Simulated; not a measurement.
Reactions of `OBOBF`.

Gas-phase electronic energies from the program, PBE0-D4/def2-TZVP geometries. CCSD(T)/CBS is the MP2 limit (def2-TZVPP, def2-QZVPP) plus CCSD(T) − MP2 in def2-TZVPP, frozen cores. This one scheme is used for every species. For Ge outer-core shells are correlated without core-valence functions, which leaves a few kJ/mol of doubt a bond. Scalar relativity is left out up to krypton. One conformer a species, not always the lowest.

(1) Order these by ΔE at CCSD(T)/CBS, lowest first. (An estimate is asked.)
A. `OBOBF` + `O[CH2][GeH3]` → `O[BH][GeH2][CH2]O` + `OBF`
B. `OBOBF` + `OCF` → `FBOCF` + `OBO`
C. `OBOBF` + `O[SiH2]S` → `O[SiH2]SBF` + `OBO`
D. `OBOBF` → `OBB(O)F`
E. `OBOBF` + silanol → `FBO[SiH3]` + `OBO`

Largest T1 diagnostic: 0.014, for `OBB(O)F`.

Answers

(1) E (-0.28 eV), B (-0.15 eV), C (+0.50 eV), A (+1.27 eV), D (+1.45 eV).

Wall-clock times of runs on species here: PBE0-D4/def2-TZVP vibrational analysis (9 runs), 22 s to 2.9 min each. They ran on 2 threads of various AMD EPYC, Arm Neoverse and Intel Xeon processors (where recorded). Some shared hosts; development build.
